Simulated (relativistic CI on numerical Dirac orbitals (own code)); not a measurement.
## Slater and spin-orbit integrals, Hs72+

Method of calculation: Dirac-Coulomb-Breit CI, separate exchange-only KLI orbitals for each configuration, QED by a radiative potential, unscaled Slater integrals (own radial code, finite nucleus).

Slater integrals F^k, G^k are unscaled and averaged over j, outside the closed core [Ar] 3d10; ζ comes from projecting the Hamiltonian with its Breit term on Σ l·s of the shell.

- 4s2 4p5 4d: ζ(4p) = 4.0289e+06, F^2(4p,4d) = 407230, G^1(4p,4d) = 495660, G^3(4p,4d) = 318190, ζ(4d) = 444380 cm⁻¹; <r>(4p) = 0.2403, <r^2>(4p) = 0.06598, <r>(4d) = 0.2414, <r^2>(4d) = 0.06689 (bohr units).
- 4s2 4p5 4f: ζ(4p) = 4.0223e+06, F^2(4p,4f) = 420920, G^2(4p,4f) = 311480, G^4(4p,4f) = 233990, ζ(4f) = 100060 cm⁻¹; <r>(4p) = 0.2404, <r^2>(4p) = 0.06604, <r>(4f) = 0.2193, <r^2>(4f) = 0.05402 (bohr units).
- 4s 4p6 4d: G^2(4s,4d) = 408020, ζ(4d) = 445660 cm⁻¹; <r>(4s) = 0.2258, <r^2>(4s) = 0.0577, <r>(4d) = 0.2414, <r^2>(4d) = 0.06688 (bohr units).

Averages of the first 10 configurations, taken without configuration mixing, which lowers the lowest level and can move excited configurations by several eV; other configurations of the list can lie among them:

```csv
Configuration,Parity,States,Average energy above the lowest level (eV)
4s2 4p6,even,1,0.2
4s2 4p5 4d,odd,60,623.5
4s2 4p5 4f,even,84,1036.9
4s 4p6 4d,even,20,1350.6
4s 4p6 4f,odd,28,1764.1
4s2 4p5 5s,odd,12,2048.8
4p6 4d 4f,odd,140,3118.8
4p6 4d2,even,45,2709.3
4p5 4d3,odd,720,3327.7
4p5 4d2 4f,even,3780,3733.1
```

Cost: the calculation behind this took 2 s on one thread of Arm Neoverse N1. The host was shared with other jobs, which can slow a run.
